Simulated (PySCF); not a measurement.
A species of formula C6H18N2Si has this rotational fingerprint, computed with PBE0/pcSseg-1 in PySCF (dipole) on a GFN2-xTB geometry, gas phase:

| Quantity | Value |
| --- | --- |
| Rotational constants | A = 1484, B = 1080, C = 756.3 MHz |
| Dipole components | \|μa\| = 0.62 D, \|μb\| = 0.01 D, \|μc\| = 0.14 D |
| Inertial defect | -140.24 u·Å² |
| κ | -0.11 |

Task: Which structure is it? (One computed conformer of each.)
A. `[CH3:1][CH:2]([CH3:3])[NH:4][N:5]([SiH3:6])[CH:7]([CH3:8])[CH3:9]` with C1–C2–N4–N5 146°, C2–N4–N5–Si6 64°, N4–N5–C7–C8 69°
B. `[CH3:1][CH2:2][N:3]([CH2:4][CH:5]([CH3:6])[CH3:7])[NH:8][SiH3:9]` with C1–C2–N3–C4 171°, C2–N3–C4–C5 -168°, N3–C4–C5–C6 60°, C2–N3–N8–Si9 124°
C. `[CH3:1][CH2:2][CH2:3][NH:4][N:5]([CH3:6])[SiH:7]([CH3:8])[CH3:9]` with C1–C2–C3–N4 174°, C2–C3–N4–N5 -179°, C3–N4–N5–C6 92°, N4–N5–Si7–C8 -41°

Result: A. It is CC(C)NN([SiH3])C(C)C, an asymmetric top, point group C1. The candidates at the same level (rigid rotor, commonest isotopes):

```tsv
SMILES	A (MHz)	B (MHz)	C (MHz)	μa (D)	μb (D)	μc (D)	Δ (u·Å²)	point group	rotor
CC(C)NN([SiH3])C(C)C	1484	1080	756.3	0.62	0.01	0.14	-140.24	C1	asymmetric top
CCN(CC(C)C)N[SiH3]	1619	896.1	685.0	0.33	0.88	0.97	-138.33	C1	asymmetric top
CCCNN(C)[SiH](C)C	2315	648.9	561.6	0.11	0.56	0.17	-97.29	C1	near-prolate asymmetric top
```

`CCN(CC(C)C)N[SiH3]` has B 17 % too low; `CCCNN(C)[SiH](C)C` has A 56 % too high. No structure here is proved a minimum.

Timing: 3 timed runs behind this (PBE0/pcSseg-1 NMR shielding; inputs of 27 atoms) took 57 s to 3.6 min of wall time each, on one thread of Arm Neoverse V1 (where recorded). Some hosts were shared with other jobs, which can slow a run.
